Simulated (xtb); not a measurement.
xtb input (GFN-FF):

```bash
xtb mol.xyz --gfnff --opt tight --chrg 0 --uhf 3
```
mol.xyz:
```
3

Ta     0.00201461     0.00147624     0.02351490
H      0.19356976    -1.58666482    -0.78495125
H     -0.34063629     1.47889920    -0.93163676
```

Output:

```
           -------------------------------------------------
          |                Calculation Setup                |
           -------------------------------------------------

          ==================== Thresholds ====================
          CN  :   150.00000
          rep :   500.00000
          disp:  2500.00000
          HB1 :   250.00000
          HB2 :   450.00000

          Pauling EN used:
          Z : 1  EN :  2.20
          Z :73  EN :  1.50
          electric field strengths (au): 0.000

           -------------------------------------------------
          |           Force Field Initialization            |
           -------------------------------------------------

          distances ...
          ----------------------------------------
          generating topology and atomic info file ...
          pair mat ...
          computing topology distances matrix with Floyd-Warshall algo ...
          making topology EEQ charges ...
          #fragments for EEQ constrain: 1
          ----------------------------------------
          generating topology and atomic info file ...
          pair mat ...
          computing topology distances matrix with Floyd-Warshall algo ...
          making topology EEQ charges ...
          #fragments for EEQ constrain: 1
          rings ...
          # BATM   0
          # H in HB   2

  atom   neighbors  erfCN metchar sp-hybrid imet pi  qest     coordinates
    1  Ta      2    1.87   0.15         1    2    0   0.225    0.003807    0.002790    0.044437
    2  H       1    0.95   0.01         0    0    0  -0.113    0.365794   -2.998362   -1.483343
    3  H       1    0.95   0.01         0    0    0  -0.113   -0.643709    2.794714   -1.760538

          #atoms :   3
          #bonds :   2
          #angl  :   1
          #tors  :   0
          #nmol  :   1
          #optfrag :   1
           -------------------------------------------------
          |                   G F N - F F                   |
          |          A general generic force-field          |
          |                  Version 1.0.3                  |
           -------------------------------------------------
          Number of HB bonds (bound hydrogen)     0
          Number of HB bonds (unbound hydrogen)   0
          Number of XB bonds                      0

 E+G (total)                   0 d,  0 h,  0 min,  0.000 sec
 distance/D3 list               ...        0 min,  0.000 sec (  1.275%)
 non bonded repulsion           ...        0 min,  0.000 sec ( 21.193%)
[...]
     iter. time                 ...        0 min,  0.000 sec
 * total energy  :    -0.2461758 Eh     change       -0.7972561E-06 Eh
   gradient norm :     0.0000456 Eh/α   predicted    -0.4845319E-06 ( -39.23%)
   displ. norm   :     0.0029528 α      lambda       -0.6358562E-07
   maximum displ.:     0.0023122 α      in ANC's #2, #1, #3, ...

   *** GEOMETRY OPTIMIZATION CONVERGED AFTER 11 ITERATIONS ***

------------------------------------------------------------------------
 total energy gain   :        -0.0157417 Eh       -9.8781 kcal/mol
 total RMSD          :         0.7916428 a0        0.4189 Å
 total power (kW/mol):        -3.7572544 (step)********** (real)
------------------------------------------------------------------------

 ANCopt (total)                0 d,  0 h,  0 min,  0.001 sec
 optimizer setup                ...        0 min,  0.000 sec (  7.893%)
 model hessian                  ...        0 min,  0.000 sec ( 11.674%)
 ANC generation                 ...        0 min,  0.000 sec (  8.249%)
 coordinate transformation      ...        0 min,  0.000 sec (  2.558%)
 single point calculation       ...        0 min,  0.000 sec ( 15.328%)
 optimization log               ...        0 min,  0.000 sec ( 13.027%)
 hessian update                 ...        0 min,  0.000 sec (  1.370%)
 rational function              ...        0 min,  0.000 sec ( 15.142%)

================
 final structure:
================
3
 xtb: 6.7.1 (edcfbbe)
Ta          -0.04860201379069       -0.03561178978088       -0.56728790658389
H            0.22934673652081       -1.62819599087287       -0.48667584536066
H           -0.32579664273012        1.55751840065375       -0.63910935805545

 Bond Distances (Angstroems)
 ---------------------------
Ta1-H2=1.6187        Ta1-H3=1.6187        H2-Ta1=1.6187        H3-Ta1=1.6187
 Ta H  Rav=1.6187 sigma=0.0000  Rmin=1.6187  Rmax=1.6187     2

 selected bond angles (degree)
 --------------------
H3-Ta1-H2=179.69

 selected dihedral angles (degree)
 ---------------------------------

           -------------------------------------------------
          |                Final Singlepoint                |
           -------------------------------------------------
         :::::::::::::::::::::::::::::::::::::::::::::::::::::
         ::                     SUMMARY                     ::
         :::::::::::::::::::::::::::::::::::::::::::::::::::::
         :: total energy              -0.246175834867 Eh    ::
         :: gradient norm              0.000045638074 Eh/a0 ::
         ::.................................................::
         :: bond energy               -0.233250418468 Eh    ::
         :: angle energy               0.000000096704 Eh    ::
         :: torsion energy             0.000000000000 Eh    ::
         :: repulsion energy           0.003160075259 Eh    ::
         :: electrostat energy        -0.015539987667 Eh    ::
         :: dispersion energy         -0.000545600695 Eh    ::
         :: HB energy                  0.000000000000 Eh    ::
         :: XB energy                  0.000000000000 Eh    ::
         :: bonded atm energy          0.000000000000 Eh    ::
         :: external energy            0.000000000000 Eh    ::
         :: add. restraining           0.000000000000 Eh    ::
         :: total charge               0.000000000000 e     ::
         :::::::::::::::::::::::::::::::::::::::::::::::::::::

           -------------------------------------------------
          |                Property Printout                |
           -------------------------------------------------

molecular dipole:
                 x           y           z       tot (Debye)
 q only:       -0.000      -0.000      -0.002       0.004
           -------------------------------------------------
          |                Geometry Summary                 |
           -------------------------------------------------

      molecular mass/u    :      182.9637571
   center of mass at/Å    :       -0.0485979      -0.0356088      -0.5672395
  moments of inertia/u·Å² :        0.3894716E-04   0.5281709E+01   0.5281748E+01
rotational constants/cm⁻¹ :        0.4328335E+06   0.3191700E+01   0.3191677E+01

 * 2 selected distances

     #   Z          #   Z                                           value/Å
     1  73 Ta       2   1 H                                       1.6186657 (max)
     1  73 Ta       3   1 H                                       1.6186598 (min)

 * 1 distinct bonds (by element types)

   Z      Z             #   av. dist./Å        max./Å        min./Å
   1 H   73 Ta          2     1.6186628     1.6186657     1.6186598

optimized geometry written to: xtbopt.xyz

           -------------------------------------------------
          | TOTAL ENERGY               -0.246175834867 Eh   |
          | GRADIENT NORM               0.000045638074 Eh/α |
           -------------------------------------------------
########################################################################
[WARNING] Runtime exception occurred
-1- gfnff_setup: Could not read topology file.
########################################################################

------------------------------------------------------------------------
------------------------------------------------------------------------
 total:
 SCF:
 ANC optimizer:
Note: The following floating-point exceptions are signalling: IEEE_UNDERFLOW_FLAG IEEE_DENORMAL
normal termination of xtb
```
